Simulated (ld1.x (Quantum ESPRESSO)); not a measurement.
**Cutoff test, Er, RRKJ**

Er, norm-conserving RRKJ (Kleinman–Bylander form), made with ld1.x (Quantum ESPRESSO) 7.5 (PBE, scalar-relativistic). Core [Kr] 4d10, reference 4f12 5s2 5p6 5d0 6s2 6p0. Waves: 5s (bound): rc 2.10 bohr; 5p (bound): rc 2.55 bohr; 5d (bound, empty): rc 3.35 bohr; 4f (bound): rc 1.00 bohr. Local part: all-electron potential smoothed inside 1.60 bohr (lloc = -2). Core correction: none.

Occupied shells without a wave of their own: 6s. They enter only through the test configuration that unscreens the potential.

The pseudo-atom Hamiltonian at the reference potential is diagonalised in spherical Bessel functions j_l(qr) that vanish at 20 bohr, with q² up to the cutoff. All-electron valence levels (Ry): 5s -3.8116, 6s -0.2816, 5p -1.9391, 6p -0.0833, 5d -0.0672, 4f -0.2304.

Question: How do the lowest levels (Ry) of each channel move with the cutoff, and are there ghosts?

Answer:

```json
{"cutoff (Ry)": "8", "s #1": "-3.7680", "s #2": "-0.2880", "p #1": "-1.7764", "p #2": "-0.0730", "p #3": "0.0525", "d #1": "-0.0442", "d #2": "0.0604", "f #1": "0.0963", "Σ f·Δε (mRy)": "4988.6"}
{"cutoff (Ry)": "25", "s #1": "-3.8110", "s #2": "-0.2900", "p #1": "-1.9391", "p #2": "-0.0839", "p #3": "0.0483", "d #1": "-0.0672", "d #2": "0.0559", "f #1": "0.0963", "Σ f·Δε (mRy)": "3922.2"}
{"cutoff (Ry)": "50", "s #1": "-3.8116", "s #2": "-0.2900", "p #1": "-1.9391", "p #2": "-0.0839", "p #3": "0.0483", "d #1": "-0.0672", "d #2": "0.0559", "f #1": "0.0963", "Σ f·Δε (mRy)": "3921.0"}
{"cutoff (Ry)": "100", "s #1": "-3.8116", "s #2": "-0.2900", "p #1": "-1.9391", "p #2": "-0.0839", "p #3": "0.0483", "d #1": "-0.0672", "d #2": "0.0559", "f #1": "0.0963", "Σ f·Δε (mRy)": "3920.9"}
{"cutoff (Ry)": "180", "s #1": "-3.8116", "s #2": "-0.2900", "p #1": "-1.9391", "p #2": "-0.0839", "p #3": "0.0483", "d #1": "-0.0672", "d #2": "0.0559", "f #1": "-0.1741", "Σ f·Δε (mRy)": "675.6"}
{"cutoff (Ry)": "400", "s #1": "-3.8116", "s #2": "-0.2900", "p #1": "-1.9391", "p #2": "-0.0839", "p #3": "0.0483", "d #1": "-0.0672", "d #2": "0.0559", "f #1": "-0.2304", "Σ f·Δε (mRy)": "0.0"}
```

Result: no extra level below or beside the all-electron valence levels (s, p, d, f tested); 10 mRy is reached at 300 Ry and 1 mRy at over 300 Ry.

No test is counted, since the test run did not reproduce the reference configuration.

Time and hardware: the run behind this took 3.5 s of wall time on one thread (processor not recorded).
